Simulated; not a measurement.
Q: Valence configurations of neutral moscovium (all share [Rn]). All-electron calculation, Dirac Kohn-Sham, PBEsol, spin-unpolarised, spherical densities, finite nucleus; open shells are shared between the two j in proportion to 2j + 1; Fermi nuclear charge, rms radius 6.1 fm (estimated from 0.836 A^(1/3) + 0.57 fm). Program: a radial shooting solver on a logarithmic mesh with Libxc functionals. Order these by energy: 5f14 6d10 7s2 7p3; 5f11.5 6d10 7s2 7p5.5; 5f14 6d10 7p5; 5f12 6d10 7s2 7p5; 5f14 6d9 7s2 7p4; 5f13 6d10 7s2 7p4; 5f14 6d8 7s2 7p5; 5f14 6d10 7s1.5 7p3.5; 5f13.5 6d10 7s2 7p3.5; 5f13.5 6d10 7s1.5 7p4.

A: From the lowest, in eV above it: 5f14 6d10 7s2 7p3 0.000; 5f14 6d10 7s1.5 7p3.5 6.596; 5f14 6d9 7s2 7p4 17.311; 5f14 6d10 7p5 27.206; 5f14 6d8 7s2 7p5 36.771; 5f13.5 6d10 7s2 7p3.5 53.669; 5f13.5 6d10 7s1.5 7p4 60.590; 5f13 6d10 7s2 7p4 109.99; 5f12 6d10 7s2 7p5 230.66; 5f11.5 6d10 7s2 7p5.5 295.05. A standard periodic table (an extrapolation for this element) lists [Rn] 5f14 6d10 7s2 7p3 as the ground configuration; this level of theory agrees among the configurations tried. The energies are those of spherical spin-averaged densities, not of single terms.

Time and hardware: 10 timed runs behind this took 0.21 to 0.25 s of wall time each (median 0.23 s), on one thread (processor not recorded).
